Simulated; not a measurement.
`C[CH2][SbH2]` + `C#CO` → `C#C[O][SbH2]` + `CC`  (ligand exchange at the Sb–C bond)

Program: an electronic-structure code. Geometries: PBE0-D4/def2-TZVP. ΔE: electronic, gas phase. CCSD(T)/CBS is the MP2 limit (def2-TZVPP, def2-QZVPP) plus CCSD(T) − MP2 in def2-TZVPP, frozen cores. This one scheme is used for every species. Functionals use def2-TZVPP. def2 core potentials past Kr. For Sb outer-core shells are correlated without core-valence functions, which leaves a few kJ/mol of doubt a bond. One conformer a species, not always the lowest.

Task: Is it downhill or uphill in electronic energy at CCSD(T)/CBS, and by how much? (An estimate is asked.)

Result: Computed: Downhill: ΔE = -0.45 eV.

Task: What do these levels give: revPBE-D4, B97M-V, PBE, BHLYP, MP2/def2-TZVPP, MP2/def2-QZVPP? (An estimate is asked.)

Result: Computed: revPBE-D4 -0.50, B97M-V -0.66, PBE -0.51, BHLYP -0.59, MP2/def2-TZVPP -0.42, MP2/def2-QZVPP -0.44 eV.

Task: What do rigid-rotor, harmonic-oscillator terms from PBE0-D4/def2-TZVP frequencies (298.15 K, 1 bar) make of the CCSD(T)/CBS value? (Best estimate.)

Result: Computed: ΔZPE = 0.00 eV, ΔH = -0.45 eV, ΔS = -11 J/(mol·K), ΔG = -0.41 eV.

Largest T1 diagnostic among the species: 0.015.

From BLYP to BHLYP (50 % exact exchange), in def2-TZVPP and without D4, ΔE moves by +0.07 eV. Leaving LDA and LC-ωPBE aside and taking each functional with its dispersion term where it has one, the values, not all of them listed here, spread over 0.23 eV, from B97M-V to PBE-QIDH. LDA lies +0.12 eV from PBE without D4. In def2-TZVPP, CCSD(T) changes the Hartree–Fock value by +0.18 eV (the triples alone add +0.01 eV) and MP2 changes it by +0.19 eV.

Wall times of runs on species here (5 to 10 atoms): revPBE-D4/def2-TZVPP single point (4 runs), 0.4 to 2.8 s each on 2 to 4 threads; PBE-D4/def2-TZVPP single point (4 runs), 0.5 to 3.6 s each on 2 to 4 threads; MP2/def2-QZVPP single point (2 runs), 11 to 29 s each on 2 threads; CCSD(T)/def2-QZVPP single point (2 runs), 33 s to 4.8 min each on 2 to 4 threads. They ran on AMD EPYC 9B14 or Arm Neoverse V2 (where recorded). Some hosts were shared, so the times are rough. The program was a development build.
